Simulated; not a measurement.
Species: Np19+. Configuration: [Xe] 4f14 5d6.

Method: scalar-relativistic Kohn-Sham, PBE, spin-unpolarised, spherical densities, point nucleus; computed with a radial shooting solver on a logarithmic mesh with Libxc functionals.

Energy parts (eV):
total: -779544.35
kinetic: 923023.78
electron-nucleus: -1949331.41
Hartree: 259442.53
exchange-correlation: -12679.25

Orbitals (lengths in bohr, moments of r in powers of bohr):
orbital  occ.  eigenvalue (eV)       <r^4>  <1/r>
1s          2        -119631.5   1.841e-07  125.5
2s          2        -22785.95  0.00002509  29.57
2p          6        -18911.82  0.00002316  24.49
3s          2        -6068.791   0.0008836  10.89
3p          6        -4996.693    0.001065  9.462
3d         10        -4086.877   0.0008224  8.768
4s          2        -1844.587     0.01762  4.761
4p          6        -1493.779     0.02453  4.176
4d         10        -1147.794     0.03040  3.778
4f         14        -783.6888     0.03316  3.445
5s          2        -695.7684      0.2786  2.215
5p          6        -580.6797      0.4209  1.945
5d          6        -458.2117      0.6665  1.700

The highest occupied level is 5d at -458.21 eV. The density falls to 0.001 e/bohr^3 at r = 1.80 bohr. Summed over all electrons, <r^2> = 13.12 bohr^2, which gives a Langevin (diamagnetic) susceptibility term of -10.4 x 10^-6 cm^3/mol.

Cost: the run behind this took 0.15 s of wall time on one thread (processor not recorded).
